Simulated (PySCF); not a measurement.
**Indirect couplings**

Geometry (Å), atoms numbered from 1 in this order:
```xyz
4

Cu   -0.0109    0.0066   -0.7401
C     0.0054   -0.0029    1.0447
O     0.0221   -0.0123    2.1754
F    -0.0166    0.0086   -2.4800
```

Indirect spin–spin couplings were computed at PBE/pcJ-1 (pcSseg-1 on Cu) (PySCF 2.14.0 with density-fitted response routines) on a PBE0-D3(BJ)/def2-SVP structure, for the isolated molecule, without vibrational or relativistic corrections. Couplings are averaged over pairs made equivalent by symmetry, fast rotation or ring inversion, so a value needn't be that of the named pair in this geometry, while other rotamers aren't included; one pair stands for each set, and the list holds those of at least 1.5 Hz over up to four bonds.

Isotopes: 13C, 17O, 19F. Couplings to quadrupolar nuclei such as 17O and 33S are rarely resolved in practice.

```
  pair  bonds  J (Hz)
C2, O3      1    23.4
C2, F4      2       ?
O3, F4      3       ?
```

**Question.** Estimate the withheld couplings, with signs.

**Answer.** 
- 2J(C2,F4) = 69.3 Hz (angle at Cu1 180°)
- 3J(O3,F4) = -71.5 Hz

The PBE/pcJ-1 Cu:pcSseg-1 indirect spin-spin coupling run behind this (4 atoms in its input) took 9.1 s of wall time on one thread (processor not recorded).
